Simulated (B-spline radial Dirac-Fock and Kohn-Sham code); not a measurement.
Compton profile of Am²⁺

System: Am²⁺ in the configuration [Rn] 5f7.

Input of the calculation (task.json; shells as n, l, electrons):

```json
{"items": [{
  "Z": 95,
  "q": 2,
  "cfg": [[1, 0, 2], [2, 0, 2], [2, 1, 6], [3, 0, 2], [3, 1, 6], [3, 2, 10], [4, 0, 2], [4, 1, 6], [4, 2, 10], [4, 3, 14], [5, 0, 2], [5, 1, 6], [5, 2, 10], [5, 3, 7], [6, 0, 2], [6, 1, 6]],
  "A": 243,
  "rrms": 5.9048,
  "do": ["scatter"],
  "s": [0.0, 0.06, 0.07, 0.09, 0.11, 0.14, 0.17, 0.21, 0.26, 0.32, 0.4, 0.49, 0.61, 0.75, 0.92, 1.13, 1.4, 1.72, 2.13, 2.62, 3.23, 3.98, 4.91],
  "pz": [0, 0.1, 0.2, 0.3, 0.4, 0.5, 0.6, 0.8, 1.0, 1.2, 1.4, 1.6, 1.8, 2.0, 2.5, 3.0, 4.0, 5.0, 7.0, 10.0, 15.0, 20.0, 30.0, 40.0, 60.0, 100.0],
  "hv_scatter": [1000, 2000, 5000, 8047.8, 17479.3, 20000, 200000, 1000000]
}]}
```

Run with: `python xray_run.py task.json out`

Level of theory: the impulse approximation on Dirac-Fock orbitals of the configuration average with a finite nucleus; a radial B-spline solver. pz is in atomic units of momentum; subshell profiles are per electron, for a selection of subshells; open shells are spread over both j values by their weights.

| pz | J total | J 3d3/2 | J 5p3/2 | J 5f5/2 | J 6p3/2 |
| --- | --- | --- | --- | --- | --- |
| 0.6 | 9.295 | 0.0234 | 0.162 | 0.172 | 0.371 |
| 0.8 | 8.675 | 0.0234 | 0.160 | 0.171 | 0.302 |
| 1 | 7.990 | 0.0234 | 0.157 | 0.168 | 0.220 |
| 1.2 | 7.344 | 0.0234 | 0.153 | 0.163 | 0.144 |
| 1.4 | 6.794 | 0.0234 | 0.146 | 0.155 | 0.0878 |
| 1.6 | 6.345 | 0.0234 | 0.138 | 0.145 | 0.0514 |
| 1.8 | 5.976 | 0.0233 | 0.128 | 0.134 | 0.0315 |
| 2 | 5.653 | 0.0233 | 0.116 | 0.122 | 0.0224 |
| 2.5 | 4.919 | 0.0233 | 0.0852 | 0.0913 | 0.0187 |
| 3 | 4.215 | 0.0233 | 0.0562 | 0.0649 | 0.0172 |
| 4 | 3.090 | 0.0233 | 0.0213 | 0.0289 | 0.00775 |
| 5 | 2.454 | 0.0233 | 0.0126 | 0.0114 | 0.00260 |
| 7 | 1.816 | 0.0231 | 0.0108 | 0.00212 | 0.00175 |
| 10 | 1.139 | 0.0220 | 0.00287 | 0.00151 | 0.000531 |
| 15 | 0.5661 | 0.0174 | 0.00126 | 0.000762 | 0.000187 |
| 20 | 0.3253 | 0.0114 | 0.000622 | 0.000243 | 9.67e-05 |
| 30 | 0.1321 | 0.00355 | 9.22e-05 | 2.25e-05 | 1.37e-05 |
| 40 | 0.06402 | 0.000980 | 8.20e-05 | 2.63e-06 | 1.21e-05 |
| 60 | 0.02119 | 9.07e-05 | 2.80e-05 | < 1e-6 | 4.17e-06 |
| 100 | 0.005118 | 2.49e-06 | 2.19e-06 | < 1e-6 | < 1e-6 |

Q: What is the peak value J(0), and which subshell contributes most to it?

A: J(0) = 10.06. The 6p3/2 subshell gives the largest part, 17 %.

Mean momentum ⟨p⟩ by subshell (a.u.): 1s1/2 119, 2s1/2 42.1, 2p1/2 54.4, 2p3/2 42.9, 3s1/2 20.7, 3p1/2 24.7, 3p3/2 21.2, 3d3/2 25.5, 3d5/2 24.5, 4s1/2 11.1, 4p1/2 12.5, 4p3/2 11.1, 4d3/2 12.5, 4d5/2 12.1, 4f5/2 13.3, 4f7/2 13.1, 5s1/2 5.61, 5p1/2 6.04, 5p3/2 5.37, 5d3/2 5.46, 5d5/2 5.26, 5f5/2 4.02, 5f7/2 3.89, 6s1/2 2.33, 6p1/2 2.36, 6p3/2 1.98.
